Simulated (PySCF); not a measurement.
## A survey of ¹⁹F NMR shifts

Non-relativistic Hamiltonian, one conformer, no solvent, averaged over atoms made equivalent by symmetry, fast rotation or ring inversion. GFN2-xTB geometry; σ from GIAO-PBE0/pcSseg-1; PySCF.

Shieldings were converted by a linear fit to measured shifts: ¹⁹F (scatter 6.0 ppm rms, 7.0 ppm with the 5 outliers that the fit left out vs CFCl3, solution or neat liquid, with a term for F on sp3 carbon). Occasional misses reach two or three times the rms, and more in compound classes unlike the fitted ones.

Task: Give the ¹⁹F shifts of `CC[C@H](C)C(F)(F)C(=O)Cl`.

Result: 
```json
{"compound": "[CH3:1][CH2:2][C@H:3]([CH3:4])[C:5]([F:6])([F:7])[C:8](=[O:9])[Cl:10]", "environment": "F6: fluorine of a CF2 group", "δ (ppm)": "-89.2"}
{"compound": "[CH3:1][CH2:2][C@H:3]([CH3:4])[C:5]([F:6])([F:7])[C:8](=[O:9])[Cl:10]", "environment": "F7: fluorine of a CF2 group", "δ (ppm)": "-96.3"}
```

Task: Order these by ¹⁹F shift, lowest first.
A. C=CC(=C)/C=C(/F)S(=O)(=O)O
B. C=C[C@@H](C)C(C)(C)C(=O)F
C. CCC(C)(F)F
D. FC(F)(F)OC1(O[SiH3])CC1
E. CC[C@@H]1C[C@@H](C(=O)F)[C@H]1C

Result: A (-109.3 ppm, vinylic fluorine), C (-98.8 ppm, fluorine of a CF2 group), D (-56.7 ppm, fluorine of an OCF3 group), B (13.5 ppm, fluorine bonded to C), E (44.9 ppm, fluorine bonded to C).

Run times: 6 timed runs behind this (PBE0/pcSseg-1 NMR shielding; inputs of 14 to 23 atoms) needed 13 s to 3.2 min of wall time each (median 72 s), on one thread of various Arm Neoverse and Intel Xeon processors (where recorded). Some hosts were shared with other jobs, which can slow a run.
